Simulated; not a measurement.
Question: The table gives one normalised radial function P(r) = r R(r) of Og in [Rn] 5f14 6d10 7s2 7p6 (r in bohr). Method: non-relativistic Kohn-Sham, exchange-only B88, spin-polarised, spherical densities, point nucleus; relativity is left out, which matters for an element this heavy; computed with a radial shooting solver on a logarithmic mesh with Libxc functionals.

r               P
0.0009413   0.0006
0.001105    0.0009
0.001296    0.0012
0.001509    0.0016
0.001771    0.0021
0.002078    0.0029
0.002439    0.0039
0.002862    0.0052
0.003332    0.0068
0.00391     0.0091
0.004588    0.0120
0.005385    0.0158
0.006268    0.0203
0.007356    0.0261
0.008633    0.0332
0.01013     0.0415
0.01189     0.0511
0.01384     0.0609
0.01624     0.0714
0.01906     0.0808
0.02237     0.0875
0.02625     0.0891
0.03056     0.0836
0.03586     0.0680
0.04208     0.0409
0.04938     0.0029
0.05795    -0.0421
0.06746    -0.0837
0.07917    -0.1149
0.0929     -0.1201
0.109      -0.0894
0.1279     -0.0233
0.1489      0.0582
0.1748      0.1345
0.2051      0.1654
0.2407      0.1253
0.2825      0.0176
0.3288     -0.1109
0.3859     -0.2115
0.4528     -0.2180
0.5314     -0.1105
0.6236      0.0733
0.726       0.2455
0.852       0.3428
0.9998      0.3033
1.173       0.1298
1.366      -0.1110
1.603      -0.3719
1.881      -0.5747
2.207      -0.6811
2.59       -0.6848
3.016      -0.6115
3.539      -0.4878
4.153      -0.3515
4.873      -0.2292
5.719      -0.1347
6.658      -0.0732
7.813      -0.0340
9.169      -0.0137

Which n and l does it have? It may be an empty orbital.

Answer: n = 7, l = 1: the number of nodes gives n - l - 1 = 5, the rise at small r (about r^(l+1)) gives l, and the extent must fit the shell. The curve is that of 7p. 7p: eigenvalue -6.381 eV, 5 radial nodes at r = 0.0499, 0.134, 0.289, 0.587, 1.28 bohr, <r> = 2.83 bohr, 90 % of the charge inside 4.17 bohr.

Time and hardware: the calculation behind this took 0.51 s of wall time on one thread (processor not recorded).
